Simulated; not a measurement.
Calculated with an electronic-structure code (gas phase, PBE0-D4/def2-TZVP geometries, no zero-point term in ΔE). CCSD(T)/CBS adds triple-zeta CCSD(T) − MP2 to the extrapolated MP2 energy (def2 sets, frozen cores). Functionals use def2-TZVPP. B3LYP here is the variant with VWN-RPA as its local correlation; programs differ in this. def2 core potentials past Kr. For Sn outer-core shells are correlated without core-valence functions, which leaves a few kJ/mol of doubt a bond. Each species was taken in one conformer, which may not be the lowest.

Reaction (formal exchange of groups at the Al–C bond): `N=[CH][AlH2]` + `C[O][SnH]([CH3])[OH]` → `[CH3][SnH]([OH])[AlH2]` + `COC=N`

| level | ΔE (kJ/mol) |
| --- | --- |
| PBE-D4 | -55.2 |
| B3LYP-D4 | -39.1 |
| PBE | -56.0 |
| HF/def2-TZVPP | -33.9 |
| MP2/def2-QZVPP | -28.7 |
| HF/CBS(def2) | -31.2 |
| MP2/CBS(def2) | -27.9 |
| CCSD/CBS(def2) | -27.8 |

(1) What does CCSD(T)/CBS give? (Best estimate.)

Largest T1 diagnostic among the species: 0.014.

Answers

(1) The calculation gave: -27.9 kJ/mol. The listed levels differ from it by -27.3, -11.2, -28.1, -6.0, -0.8, -3.3, 0.0, 0.1 kJ/mol.

CCSD(T)/CBS has its own doubt, a few kJ/mol and more with outer-core shells, so smaller differences from it don't rank the levels.

Wall times of runs on species here: PBE0-D4/def2-TZVP relaxation (4 runs), 10 s to 3.6 min each. They ran on 2 to 4 threads of various AMD EPYC and Arm Neoverse processors, plus one NVIDIA H100 GPU for one of the runs. Shared hosts and GPUs; development build.
